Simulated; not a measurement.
Consider the ligand exchange at a B–N bond: `BN(CC)[SiH2]Cl` + `C=C([SiH3])S` → `BSC(=C)[SiH3]` + `CCN[SiH2]Cl`.

Program: an electronic-structure code. Geometries: PBE0-D4/def2-TZVP. ΔE: electronic, gas phase. CCSD(T)/CBS adds triple-zeta CCSD(T) − MP2 to the extrapolated MP2 energy (def2 sets, frozen cores). Functionals use def2-TZVPP. Each species was taken in one conformer, which may not be the lowest.

`BN(CC)[SiH2]Cl`:

```xyz
15

B     1.781    0.621    0.042
N     0.603   -0.133    0.012
C    -0.476    0.179   -0.935
C    -1.496    1.136   -0.352
Si    0.377   -1.488    1.070
Cl    0.434   -3.242   -0.006
H     1.911    1.533   -0.727
H     2.636    0.343    0.832
H    -0.963   -0.751   -1.246
H    -0.025    0.610   -1.832
H    -1.021    2.083   -0.084
H    -1.959    0.722    0.547
H    -2.287    1.341   -1.076
H    -0.971   -1.441    1.681
H     1.456   -1.513    2.074
```

`C=C([SiH3])S`:

Z-matrix (Å, degrees):
```
Si
C 1 1.875
H 1 1.486 2 110.3
H 1 1.486 2 110.3 3 -119.6
H 1 1.484 2 107.7 3 120.2
S 2 1.752 1 115.0 3 59.6
C 2 1.334 1 120.2 3 -120.5
H 6 1.346 2 97.9 1 179.9
H 7 1.084 2 120.6 1 0.0
H 7 1.087 2 122.6 1 -180.0
```

`BSC(=C)[SiH3]`:

```xyz
12

B    -0.653   -1.651   -1.523
S     0.208   -1.770    0.000
C     0.379   -0.135    0.652
C     1.017   -0.012    1.817
Si   -0.290    1.380   -0.224
H    -0.841   -2.688   -2.079
H    -1.022   -0.610   -1.969
H     1.158    0.961    2.275
H     1.418   -0.869    2.352
H    -1.764    1.301   -0.386
H     0.338    1.554   -1.558
H     0.054    2.537    0.642
```

`CCN[SiH2]Cl`:

```xyz
13

C     0.768    1.113    1.126
C     0.770   -0.313    0.605
N     0.319   -0.438   -0.770
Si   -1.268   -0.820   -1.230
Cl   -2.672    0.673   -0.890
H     1.427    1.747    0.526
H     1.122    1.150    2.160
H    -0.236    1.540    1.087
H     0.118   -0.935    1.227
H     1.774   -0.743    0.697
H     0.894    0.065   -1.429
H    -1.280   -1.072   -2.687
H    -1.736   -1.968   -0.422
```

```tsv
level	ΔE (eV)
r2SCAN-D4	0.26
ωB97M-V	0.32
MP2/def2-TZVPP	0.33
SCS-MP2/def2-TZVPP	0.35
CCSD/def2-TZVPP	0.35
CCSD(T)/def2-TZVPP	0.34
MP2/def2-QZVPP	0.31
HF/CBS(def2)	0.35
```

Task: What does CCSD(T)/CBS give? (Best estimate.)

Result: Computed: +0.31 eV. The listed levels differ from it by -0.05, 0.01, 0.02, 0.04, 0.04, 0.03, 0.00, 0.04 eV.

Largest T1 diagnostic among the species: 0.014.

CCSD(T)/CBS has its own doubt, a few kJ/mol and more with outer-core shells, so smaller differences from it don't rank the levels.

Wall-clock times of runs on species here (10 to 15 atoms): PBE0-D4/def2-TZVPP single point (4 runs), 2 to 4.2 s each on 2 to 4 threads, plus one NVIDIA H100 GPU for one of the runs; B97M-V/def2-TZVPP single point (2 runs), 8 to 14 s each on 2 to 4 threads; PBE0-D4/def2-TZVP relaxation (4 runs), 29 to 66 s each on 2 to 4 threads, plus one NVIDIA H100 GPU for one of the runs; PBE0-D4/def2-TZVP vibrational analysis (2 runs), 2.9 to 3 min each on 2 to 4 threads. They ran on various AMD EPYC, Arm Neoverse and Intel Xeon processors. The hosts and some GPUs were shared, so the times are rough. The program was a development build.
